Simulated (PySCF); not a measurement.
Isomers of C3H11NSi2, one GFN2-xTB conformer each. Single-point energies are computed at PBE0/pcSseg-1 (PySCF, gas phase, no added dispersion term), electronic only.

Question: Rank them by PBE0/pcSseg-1 energy, lowest first (kcal/mol).
A. `[CH3:1][Si@H:2]1[CH2:3][NH:4][SiH2:5][CH2:6]1` with C1–Si2–C3–N4 129°, Si2–C3–N4–Si5 -24°, C3–N4–Si5–C6 25°, N4–Si5–C6–Si2 -15°
B. `[H]/[N:1]=[CH:2]\[C@@H:3]([SiH3:4])[CH2:5][SiH3:6]` with N1–C2–C3–Si4 92°, C2–C3–C5–Si6 66°
C. `[NH2:1][Si@@H:2]([SiH3:3])[CH:4]1[CH2:5][CH2:6]1` with H–N1–Si2–Si3 49° and -172°, N1–Si2–C4–C5 -41°

Answer: A (0.0), C (30.6), B (50.7).

As drawn, the highest has a C=N bond, which the lowest lacks. GFN2-xTB itself gives, in the same order: 0.0, 16.9, 22.3. Both levels put the same isomer lowest; measured from each level's own lowest isomer, the values differ by up to 28.4 kcal/mol ([H]/N=C\[C@@H]([SiH3])C[SiH3]: 22.3 against 50.7).

Which frontier levels, dipoles and rotational constants go with these structures?

```json
{"SMILES": "C[Si@H]1CN[SiH2]C1", "HOMO (eV, PBE0/pcSseg-1)": "-6.46", "LUMO (eV)": "0.86", "dipole (D)": "0.92", "A, B, C (MHz)": "3846, 1679, 1365"}
{"SMILES": "N[Si@@H]([SiH3])C1CC1", "HOMO (eV, PBE0/pcSseg-1)": "-7.24", "LUMO (eV)": "0.10", "dipole (D)": "1.34", "A, B, C (MHz)": "3647, 1368, 1175"}
{"SMILES": "[H]/N=C\\[C@@H]([SiH3])C[SiH3]", "HOMO (eV, PBE0/pcSseg-1)": "-7.28", "LUMO (eV)": "-0.32", "dipole (D)": "2.47", "A, B, C (MHz)": "2962, 1340, 983.6"}
```

Cost: 3 timed runs behind this (PBE0/pcSseg-1 NMR shielding; inputs of 17 atoms) needed 23 to 54 s of wall time each, on one thread of Intel Xeon Platinum 8375C (where recorded). Some hosts were shared, so the times are rough.
